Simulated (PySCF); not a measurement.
Method: PBE0-D3(BJ)/def2-TZVP (PySCF). All species are isolated molecules in the gas phase. 

Reference species (SMILES): `[SiH3][C][SiH3]` (neutral, multiplicity 3).

* **dipole moment**: 0.00 D
* **highest occupied spin orbital**: -7.29 eV

After one change: the dipole moment rises by 0.54 D; the highest occupied spin orbital increases from -7.294 to -7.247 eV.

What was changed between the two runs? The new species is one of these.
A) `C=C[C][SiH3]`
B) `O=C[C][SiH3]`
C) `[CH][SiH3]`
D) `[C-]#[N+][C][SiH3]`

C, `[CH][SiH3]`
